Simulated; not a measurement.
Tuning the range parameter of LC-ωPBE so that −HOMO meets the ionisation energy; basis def2-TZVP. System: BeMe(CN) (C2H3BeN). Charge 0, multiplicity 1. Geometry: r2SCAN-D4/def2-TZVP. The ionised state is a doublet.

Geometry of the singlet:

```xyz
7

Be   -0.151    0.457   -0.062
C     0.359   -1.111    0.154
H    -0.267   -1.658    0.868
H     1.385   -1.160    0.534
H     0.342   -1.682   -0.781
C    -0.656    2.032   -0.283
N    -1.012    3.123   -0.431
```

```
ω (1/bohr)  HOMO (eV)  LUMO (eV)  vertical IE (eV)  HOMO + IE (eV)
       0.1      -9.40      -0.94             11.38            1.98
      0.15     -10.07      -0.40             11.56            1.50
       0.3     -11.61       0.50             12.04            0.44
```

Problem. Estimate the row for 0.2 bohr⁻¹.

Solution. 
```tsv
ω (1/bohr)	HOMO (eV)	LUMO (eV)	vertical IE (eV)	HOMO + IE (eV)
0.2	-10.66	0.00	11.77	1.11
```

Problem. Where does the tuning condition hold?

Solution. Not within the range that was run.

Cost: 8 timed runs behind this (inputs of 7 atoms) took 0.75 to 4 s of wall time each (median 2 s), on 4 threads of Arm Neoverse V1. Launch command: `dft run in.yaml --threads 4 --pin off --events-out ev --progress --plain --max-ram 3916MiB`. The hosts were shared, and the program was a development build.
